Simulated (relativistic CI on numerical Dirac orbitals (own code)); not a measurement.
**Energy levels of Sg36+**

Computed by Dirac-Coulomb-Breit CI, separate exchange-only KLI orbitals for each configuration, model QED, unscaled Slater integrals (own radial code, finite nucleus).

Configuration list (outside the closed core [Kr] 4d10 4f14): 5s²5p⁶5d², 5s²5p⁶5d5f, 5s²5p⁵5d³, 5s²5p⁶5d5g, 5s²5p⁶5d6s, 5s²5p⁵5d²5f, 5s5p⁶5d³, 5s²5p⁶5f6s, 5s²5p⁶5d6p, 5s²5p⁵5d²5g, 5s5p⁶5d²5f, 5s²5p⁶5f², 5s²5p⁵5f³, 5s²5p⁶6s², 5s²5p⁵5f6s². Double excitations out of closed p, d and f shells are left out; levels of such configurations are missing from the list, as are those of other unlisted configurations, and high levels can miss mixing partners. These lack a partner that the ground configuration has and come out too high: 5s²5p⁵5d²5g, 5s5p⁶5d²5f.

The lowest level is 5s²5p⁶5d² ³F2, with 72 % of that term; Hund's rules for 5s²5p⁶5d² give ³F with J = 2, in agreement.

| No. | Configuration | Term | J | E (cm⁻¹) | % | Next component (%) | Lifetime (s) |
| --- | --- | --- | --- | --- | --- | --- | --- |
| 1 | 5s²5p⁶5d² | ³F | 2 | 0 | 72 | 24 ¹D |  |
| 2 | 5s²5p⁶5d² | ³P | 0 | 55590 | 68 | 31 ¹S | 2.04e-01 |
| 3 | 5s²5p⁶5d² | ³F | 3 | 225264 | 99 |  | 4.77e-06 |
| 4 | 5s²5p⁶5d² | ³P | 2 | 249510 | 50 | 28 ¹D | 9.99e-06 |
| 5 | 5s²5p⁶5d² | ³P | 1 | 258182 | 99 |  | 8.61e-06 |
| 6 | 5s²5p⁶5d² | ¹G | 4 | 259521 | 72 | 27 ³F | 1.57e-03 |
| 7 | 5s²5p⁶5d² | ³F | 4 | 470461 | 72 | 27 ¹G | 3.60e-06 |
| 8 | 5s²5p⁶5d² | ¹D | 2 | 489790 | 47 | 46 ³P | 3.42e-06 |
| 9 | 5s²5p⁶5d² | ¹S | 0 | 551179 | 68 | 31 ³P | 2.33e-06 |
| 10 | 5s²5p⁵5d³ | ³D° | 2 | 1181722 | 28 | 19 ⁵F° | 1.02e-10 |
| 11 | 5s²5p⁵5d³ | ⁵D° | 1 | 1196434 | 27 | 22 ³P° | 7.17e-11 |
| 12 | 5s²5p⁵5d³ | ⁵D° | 0 | 1203650 | 48 | 45 ³P° | 3.03e-09 |
| 13 | 5s²5p⁵5d³ | ³F° | 3 | 1214318 | 25 | 17 ³G° | 2.18e-10 |
| 14 | 5s²5p⁵5d³ | ⁵F° | 3 | 1378458 | 37 | 25 ⁵D° | 1.48e-10 |
| 15 | 5s²5p⁵5d³ | ⁵S° | 2 | 1394095 | 29 | 22 ³P° | 1.04e-10 |
| 16 | 5s²5p⁵5d³ | ⁵G° | 4 | 1396550 | 31 | 23 ⁵F° | 2.33e-10 |
| 17 | 5s²5p⁵5d³ | ³F° | 2 | 1410756 | 37 | 37 ⁵D° | 6.94e-11 |
| 18 | 5s²5p⁵5d³ | ⁵D° | 1 | 1414387 | 40 | 35 ³D° | 7.71e-11 |
| 19 | 5s²5p⁵5d³ | ³G° | 5 | 1420874 | 32 | 31 ³H° | 1.05e-10 |
| 20 | 5s²5p⁵5d³ | ³P° | 0 | 1421839 | 39 | 38 ⁵D° | 9.99e-11 |
| 21 | 5s²5p⁵5d³ | ³G° | 3 | 1423502 | 44 | 25 ³F° | 1.02e-10 |
| 22 | 5s²5p⁵5d³ | ³F° | 4 | 1424216 | 30 | 19 ³H° | 1.32e-10 |
| 23 | 5s²5p⁵5d³ | ³H° | 6 | 1426289 | 43 | 25 ³I° | 8.06e-03 |
| 24 | 5s²5p⁵5d³ | ³G° | 4 | 1446017 | 32 | 22 ³F° | 2.69e-10 |
| 25 | 5s²5p⁵5d³ | ³D° | 2 | 1449366 | 32 | 24 ¹D° | 1.39e-10 |
| 26 | 5s²5p⁵5d³ | ³S° | 1 | 1449605 | 33 | 26 ³P° | 5.52e-11 |
| 27 | 5s²5p⁵5d³ | ³G° | 3 | 1453426 | 26 | 21 ³F° | 9.88e-11 |
| 28 | 5s²5p⁵5d³ | ³G° | 5 | 1473864 | 31 | 30 ¹H° | 3.05e-10 |
| 29 | 5s²5p⁵5d³ | ³F° | 4 | 1491369 | 36 | 22 ⁵D° | 1.02e-09 |
| 30 | 5s²5p⁵5d³ | ³P° | 2 | 1501901 | 33 | 20 ³D° | 6.21e-11 |
| 31 | 5s²5p⁵5d³ | ³G° | 3 | 1508635 | 52 | 19 ¹F° | 2.51e-12 |
| 32 | 5s²5p⁵5d³ | ³D° | 3 | 1533071 | 41 | 16 ³F° | 2.65e-11 |
| 33 | 5s²5p⁵5d³ | ³F° | 2 | 1541410 | 42 | 18 ¹D° | 1.40e-12 |
| 34 | 5s²5p⁵5d³ | ³D° | 1 | 1571496 | 35 | 19 ³P° | 8.07e-13 |
| 35 | 5s²5p⁵5d³ | ³D° | 1 | 1589892 | 40 | 23 ¹P° | 1.42e-12 |
| 36 | 5s²5p⁵5d³ | ⁵F° | 4 | 1610128 | 27 | 26 ⁵D° | 3.86e-10 |
| 37 | 5s²5p⁵5d³ | ³D° | 2 | 1624083 | 30 | 22 ³F° | 1.95e-10 |
| 38 | 5s²5p⁵5d³ | ⁵G° | 5 | 1626944 | 42 | 23 ⁵F° | 1.06e-10 |
| 39 | 5s²5p⁵5d³ | ⁵G° | 6 | 1640712 | 50 | 25 ³I° | 5.32e-06 |
| 40 | 5s²5p⁵5d³ | ⁵D° | 3 | 1651293 | 21 | 19 ³G° | 2.69e-11 |
| 41 | 5s²5p⁵5d³ | ³D° | 2 | 1651670 | 33 | 11 ³P° | 2.94e-11 |
| 42 | 5s²5p⁵5d³ | ³P° | 1 | 1655162 | 62 | 18 ⁵D° | 5.50e-11 |
| 43 | 5s²5p⁵5d³ | ³G° | 4 | 1656806 | 34 | 19 ³F° | 6.06e-11 |
| 44 | 5s²5p⁵5d³ | ³I° | 7 | 1660789 | 100 |  | 1.35e-05 |
| 45 | 5s²5p⁵5d³ | ³G° | 5 | 1661497 | 37 | 33 ³H° | 1.09e-10 |
| 46 | 5s²5p⁵5d³ | ³D° | 3 | 1666341 | 51 | 15 ³F° | 6.43e-11 |
| 47 | 5s²5p⁵5d³ | ³F° | 4 | 1667061 | 44 | 25 ³G° | 1.94e-11 |
| 48 | 5s²5p⁵5d³ | ³G° | 5 | 1680770 | 58 | 18 ¹H° | 2.95e-11 |
| 49 | 5s²5p⁵5d³ | ³F° | 3 | 1683775 | 37 | 30 ³D° | 6.81e-11 |
| 50 | 5s²5p⁵5d³ | ¹G° | 4 | 1689122 | 38 | 21 ³F° | 3.64e-10 |
| 51 | 5s²5p⁵5d³ | ³H° | 6 | 1695607 | 68 | 26 ¹I° | 9.98e-06 |
| 52 | 5s²5p⁵5d³ | ³D° | 1 | 1696246 | 57 | 15 ¹P° | 6.13e-11 |
| 53 | 5s²5p⁵5d³ | ³P° | 0 | 1699722 | 79 | 18 ⁵D° | 1.70e-10 |
| 54 | 5s²5p⁶5d5f | ³H° | 4 | 1700847 | 64 | 18 ¹G° | 4.10e-11 |
| 55 | 5s²5p⁵5d³ | ¹D° | 2 | 1710117 | 40 | 38 ³F° | 9.28e-11 |
| 56 | 5s²5p⁵5d³ | ³G° | 3 | 1725042 | 22 | 17 ³F° | 1.25e-11 |
| 57 | 5s²5p⁵5d³ | ³F° | 4 | 1736612 | 46 | 32 ³G° | 2.52e-11 |
| 58 | 5s²5p⁵5d³ | ³P° | 2 | 1742988 | 24 | 19 ¹D° | 1.02e-11 |
| 59 | 5s²5p⁵5d³ | ³G° | 5 | 1750312 | 39 | 33 ¹H° | 1.75e-11 |
| 60 | 5s²5p⁵5d³ | ³P° | 1 | 1757662 | 40 | 32 ³D° | 4.13e-11 |
| 61 | 5s²5p⁵5d³ | ³F° | 3 | 1770983 | 37 | 29 ¹F° | 6.95e-12 |
| 62 | 5s²5p⁶5d5f | ¹D° | 2 | 1773381 | 24 | 19 5s²5p⁵5d³ ³F° | 6.00e-13 |
| 63 | 5s²5p⁵5d³ | ³D° | 2 | 1780550 | 39 | 20 5s²5p⁶5d5f ³F° | 1.40e-12 |
| 64 | 5s²5p⁵5d³ | ³F° | 3 | 1785277 | 31 | 18 ¹F° | 1.58e-12 |
| 65 | 5s²5p⁵5d³ | ³D° | 2 | 1785507 | 42 | 19 ¹D° | 5.07e-12 |
| 66 | 5s²5p⁵5d³ | ³P° | 1 | 1795714 | 39 | 31 ³D° | 1.67e-12 |
| 67 | 5s²5p⁶5d5f | ³H° | 4 | 1801399 | 27 | 16 5s²5p⁵5d³ ¹G° | 1.82e-12 |
| 68 | 5s²5p⁵5d³ | ³P° | 0 | 1802078 | 69 | 17 5s²5p⁶5d5f ³P° | 1.71e-12 |
| 69 | 5s²5p⁵5d³ | ³D° | 2 | 1831439 | 34 | 22 5s²5p⁶5d5f ³F° | 5.90e-13 |
| 70 | 5s²5p⁵5d³ | ³S° | 1 | 1835325 | 29 | 20 ³D° | 4.69e-13 |

Energies count from the lowest computed level; ° marks odd parity; lifetimes are radiative, by E1, M1, E2, M2, E3 decay to levels of this space only.

The mean weight of the leading LS term, summed over parents, in these 70 levels is 44 %, and that of the leading jj configuration (from the same eigenvectors) 91 %, so jj coupling describes them better and the LS labels are nominal.

At this charge energies of transitions that change n are usually good to better than 1 %, and those within a shell (Δn = 0) to a few per cent. Terms inside the open d or f shell come out 10 to 20 % too wide with unscaled integrals.

LS names give the leading component of a level, which can be under half, so a name can repeat, a term be missing and a line seem to break the LS rules.

The calculation behind this needed 2.8 s (wall time) on one thread of Arm Neoverse N1. The host was shared, so the time is rough.
